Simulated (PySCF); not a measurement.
Changes within a family of molecules, several properties at once.

PySCF, PBE0/def2-SVPD, density fitting, gas phase; each molecule at its own PBE0-D3(BJ)/def2-SVP geometry, one conformer. Singlet excitations by full TDDFT with frozen cores, triplets by Tamm–Dancoff TDDFT and ionisation energies by ΔSCF, from the lowest of the holes tried. 

Reference: `[Cl][GeH]1[CH2]CCC[CH2]1`, with HOMO energy -7.70 eV, LUMO energy 0.20 eV, lowest singlet excitation 6.59 eV, lowest triplet excitation 6.26 eV, mean polarisability 99.5 au and vertical ionisation energy 9.44 eV.

Changes against it:

```csv
molecule,Δ HOMO energy (eV),Δ LUMO energy (eV),Δ lowest singlet excitation (eV),Δ lowest triplet excitation (eV),Δ mean polarisability (au),Δ vertical ionisation energy (eV)
C[C](=S)[GeH]1[CH2]CCC[CH2]1,+1.62,-2.42,-4.45,-4.63,+33.3,-1.56
O[B](O)[GeH]1[CH2]CCC[CH2]1,+0.51,-0.59,-0.53,-0.94,+11.4,-0.51
O=C[NH][GeH]1[CH2]CCC[CH2]1,+0.26,+0.14,-0.97,-1.16,+8.6,-0.32
[GeH3][O][GeH]1[CH2]CCC[CH2]1,+0.45,-0.15,-0.50,-0.46,+18.7,-0.56
```

Rows whose labels were lost:

| row | Δ HOMO energy (eV) | Δ LUMO energy (eV) | Δ lowest singlet excitation (eV) | Δ lowest triplet excitation (eV) | Δ mean polarisability (au) | Δ vertical ionisation energy (eV) |
| --- | --- | --- | --- | --- | --- | --- |
| P | -0.06 | -0.53 | -0.55 | -0.80 | +26.5 | -0.08 |
| Q | +0.03 | -2.19 | -2.26 | -2.72 | +29.5 | -0.11 |

Q: Which row belongs to which of `Cl[CH](Cl)[GeH]1[CH2]CCC[CH2]1` and `Cl[B](Cl)[GeH]1[CH2]CCC[CH2]1`?

A: P = `Cl[CH](Cl)[GeH]1[CH2]CCC[CH2]1` and Q = `Cl[B](Cl)[GeH]1[CH2]CCC[CH2]1`. P and Q are told apart most clearly by the lowest triplet excitation (-0.80 against -2.72 eV).

Q: Which row has the smallest HOMO–LUMO gap and which the largest, and does the HOMO or the LUMO shift more there?

A: Smallest, counted from the reference: `C[C](=S)[GeH]1[CH2]CCC[CH2]1`, -4.04 eV (HOMO +1.62, LUMO -2.42), the larger shift being that of the LUMO. Largest: `O=C[NH][GeH]1[CH2]CCC[CH2]1`, -0.12 eV (HOMO +0.26, LUMO +0.14), the larger shift being that of the HOMO. The gap of the reference itself lies above all of them.

Time and hardware: 7 timed runs behind this (TDDFT PBE0/def2-SVPD; inputs of 18 to 23 atoms) needed 3.8 to 15 min of wall time each (median 8.9 min), on one thread of various Arm Neoverse processors. The hosts were shared with other jobs.
